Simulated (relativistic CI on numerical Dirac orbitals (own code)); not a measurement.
## Electric-dipole transitions in Ra⁶²⁺

Calculated at this level of theory: Dirac-Coulomb-Breit CI, orbitals from a KLI potential per configuration, model QED, unscaled Slater integrals (own radial code, finite nucleus).

Configurations in the expansion (outside the closed core [Ne]): 3s²3p⁶3d⁸, 3s²3p⁵3d⁹, 3s²3p⁴3d¹⁰, 3s3p⁶3d⁹, 3p⁶3d¹⁰, 3s3p⁵3d¹⁰, 3s²3p⁶3d⁷4s, 3s²3p⁶3d⁷4p, 3s²3p⁴3d⁹4s, 3s²3p⁶3d⁷4d, 3s²3p⁴3d⁹4p, 3s²3p⁵3d⁸4s, 3s²3p⁶3d⁷4f, 3s²3p⁴3d⁹4d, 3s²3p⁵3d⁸4p, 3s3p⁵3d⁹4s, 3s²3p⁶3d⁶4s², 3s3p⁵3d⁹4p, 3s²3p⁵3d⁸4d, 3s²3p⁶3d⁶4s4p, 3s3p⁶3d⁸4s, 3s3p⁵3d⁹4d, 3s²3p⁵3d⁸4f, 3s²3p⁶3d⁷5s, 3p⁶3d⁹4s, 3s²3p⁶3d⁶4p², 3s²3p⁶3d⁶4s4d, 3s²3p⁶3d⁷5p, 3s3p⁶3d⁸4p, 3s²3p⁵3d⁷4s², 3p⁶3d⁹4p, 3s²3p⁶3d⁶4p4d, 3s²3p⁶3d⁷5d, 3s²3p⁶3d⁷5f, 3s²3p⁵3d⁷4s4p, 3s²3p⁶3d⁷5g. Levels of other configurations are missing.

```
λ vac (nm)                  Lower                   Upper   A (s⁻¹)  log gf  S velocity/length
   0.36122      3s²3p⁶3d⁸ ³F4 [1]  3s²3p⁶3d⁷4f ³G°5 [388]  3.31e+14    0.85               0.97
   0.36191      3s²3p⁶3d⁸ ¹D2 [2]  3s²3p⁶3d⁷4f ¹F°3 [393]  4.19e+14    0.76               0.96
   0.36213      3s²3p⁶3d⁸ ³F4 [1]  3s²3p⁶3d⁷4f ³F°4 [382]  1.58e+14    0.45               0.95
   0.36240      3s²3p⁶3d⁸ ³F4 [1]  3s²3p⁶3d⁷4f ³G°5 [381]  1.26e+14    0.44               0.97
   0.36296      3s²3p⁶3d⁸ ³F4 [1]  3s²3p⁶3d⁷4f ³F°4 [377]  1.74e+14    0.49               0.95
   0.36302      3s²3p⁶3d⁸ ¹D2 [2]  3s²3p⁶3d⁷4f ¹D°2 [383]  1.71e+14    0.23               0.96
   0.36376      3s²3p⁶3d⁸ ¹D2 [2]  3s²3p⁶3d⁷4f ³D°2 [380]  1.09e+14    0.03               0.96
   0.36419      3s²3p⁶3d⁸ ¹D2 [2]  3s²3p⁶3d⁷4f ³P°1 [378]  2.60e+14    0.19               0.95
   0.36424      3s²3p⁶3d⁸ ³F4 [1]  3s²3p⁶3d⁷4f ³F°3 [370]  7.75e+13    0.03               0.95
   0.36482      3s²3p⁶3d⁸ ³F4 [1]  3s²3p⁶3d⁷4f ³F°3 [363]  6.63e+13   -0.03               0.94
   0.38733      3s²3p⁶3d⁸ ³F4 [1]  3s²3p⁵3d⁸4s ³D°3 [189]  3.32e+13   -0.28               0.98
   0.38912      3s²3p⁶3d⁸ ¹G4 [6]  3s²3p⁵3d⁸4s ¹G°4 [318]  3.67e+13   -0.12               0.98
   0.39143      3s²3p⁶3d⁸ ³F4 [1]  3s²3p⁵3d⁸4s ³F°4 [176]  3.46e+13   -0.15               0.98
   0.39228      3s²3p⁶3d⁸ ¹G4 [6]  3s²3p⁵3d⁸4s ¹H°5 [282]  4.97e+13    0.10               0.98
   0.39387      3s²3p⁶3d⁸ ¹D2 [2]  3s²3p⁵3d⁸4s ¹F°3 [171]  4.08e+13   -0.18               0.98
   0.39432      3s²3p⁶3d⁸ ³F4 [1]  3s²3p⁵3d⁸4s ³G°5 [157]  5.09e+13    0.12               0.98
   0.42008      3s²3p⁶3d⁸ ³F4 [1]   3s²3p⁶3d⁷4p ³F°4 [96]  2.90e+13   -0.16               1.00
   0.43499      3s²3p⁶3d⁸ ³F4 [1]   3s²3p⁶3d⁷4p ³G°5 [74]  2.13e+13   -0.18               0.98
   0.43668      3s²3p⁶3d⁸ ³F4 [1]   3s²3p⁶3d⁷4p ⁵D°4 [66]  1.58e+13   -0.39               0.99
   0.43682      3s²3p⁶3d⁸ ¹G4 [6]  3s²3p⁶3d⁷4p ¹G°4 [112]  2.40e+13   -0.21               0.99
   0.99841      3s²3p⁶3d⁸ ³F2 [8]     3s²3p⁵3d⁹ ³D°1 [23]  1.80e+13   -0.09               0.97
    1.0023      3s²3p⁶3d⁸ ³F3 [4]     3s²3p⁵3d⁹ ³F°3 [21]  5.51e+12   -0.24               0.98
    1.0085    3s²3p⁵3d⁹ ³F°3 [17]     3s²3p⁴3d¹⁰ ¹D2 [29]  1.94e+13    0.17               0.83
    1.0090      3s²3p⁶3d⁸ ³F3 [4]     3s²3p⁵3d⁹ ³P°2 [20]  6.80e+12   -0.28               0.97
    1.0170      3s²3p⁶3d⁸ ¹G4 [6]     3s²3p⁵3d⁹ ³F°3 [21]  1.51e+13    0.21               0.97
    1.0192      3s²3p⁶3d⁸ ³P2 [5]     3s²3p⁵3d⁹ ³P°2 [20]  7.79e+12   -0.22               0.98
    1.0326      3s²3p⁶3d⁸ ³F2 [8]     3s²3p⁵3d⁹ ³F°2 [22]  9.82e+12   -0.11               0.98
    1.1521    3s²3p⁵3d⁹ ³F°4 [10]       3s3p⁶3d⁹ ³D3 [24]  1.30e+13    0.26               0.82
    1.9084   3s²3p⁶3d⁷4s ⁵F5 [32]  3s²3p⁵3d⁸4s ⁵D°4 [184]  4.67e+12    0.36               0.87
    1.9089  3s²3p⁶3d⁷4p ³G°5 [39]   3s²3p⁵3d⁸4p ³F4 [275]  4.54e+12    0.35               0.88
    1.9207      3s²3p⁶3d⁸ ³F4 [1]     3s²3p⁵3d⁹ ³D°3 [12]  3.81e+12    0.17               0.94
    1.9624      3s²3p⁶3d⁸ ³F3 [4]     3s²3p⁵3d⁹ ³D°2 [14]  2.14e+12   -0.21               0.94
    1.9815      3s²3p⁶3d⁸ ¹G4 [6]     3s²3p⁵3d⁹ ³F°3 [17]  2.26e+12   -0.03               0.93
    2.0015    3s²3p⁵3d⁹ ³D°3 [12]     3s²3p⁴3d¹⁰ ³P2 [18]  3.84e+12    0.06               0.72
    2.0201      3s²3p⁶3d⁸ ¹D2 [2]     3s²3p⁵3d⁹ ¹D°2 [11]  2.02e+12   -0.21               0.96
    2.0230      3s²3p⁶3d⁸ ³F4 [1]     3s²3p⁵3d⁹ ³F°4 [10]  8.96e+11   -0.31               0.95
    2.7306  3s²3p⁶3d⁷4p ³F°3 [45]   3s²3p⁶3d⁷4d ³G4 [167]  2.52e+12    0.40               1.04
    2.7356  3s²3p⁶3d⁷4p ³G°5 [39]   3s²3p⁶3d⁷4d ³H6 [150]  2.66e+12    0.59               1.08
    2.7388  3s²3p⁶3d⁷4p ³I°5 [65]   3s²3p⁶3d⁷4d ³K6 [233]  2.63e+12    0.59               1.09
    2.7532  3s²3p⁶3d⁷4p ³I°6 [71]   3s²3p⁶3d⁷4d ³K7 [242]  2.65e+12    0.66               1.11
    3.1025   3s²3p⁶3d⁷4s ³D3 [36]  3s²3p⁶3d⁷4p ³F°4 [101]  1.92e+12    0.40               1.04
    3.1047   3s²3p⁶3d⁷4s ⁵F5 [32]   3s²3p⁶3d⁷4p ⁵G°6 [93]  1.98e+12    0.57               1.07
    3.1064   3s²3p⁶3d⁷4s ⁵F4 [42]  3s²3p⁶3d⁷4p ⁵G°5 [122]  1.92e+12    0.48               1.06
    3.1136   3s²3p⁶3d⁷4s ⁵F5 [46]  3s²3p⁶3d⁷4p ⁵G°6 [125]  1.89e+12    0.55               1.08
    3.1252   3s²3p⁶3d⁷4s ³H6 [51]  3s²3p⁶3d⁷4p ³I°7 [133]  1.96e+12    0.63               1.10
```

Terms are leading LS components. Brackets give the number of a level in order of energy, since labels repeat. The list gives strong lines, with weight on those to low levels, among the lowest 400 of 7795 levels, so that lines to higher ones, which can be the strongest, are missing. Levels whose partners in the same complex of configurations lie outside the list can be far off, and so can their lines. Rates are taken at the computed energies, electric ones in the length gauge. A velocity-to-length ratio far from 1 marks an uncertain rate.

At this charge energies of transitions that change n are usually good to better than 1 %, and those within a shell (Δn = 0) to a few per cent.

LS names give the leading component of a level, which can be under half, so a name can repeat, a term be missing and a line seem to break the LS rules.

Time and hardware: the run behind this took 13 s (wall time) on one thread (processor not recorded).
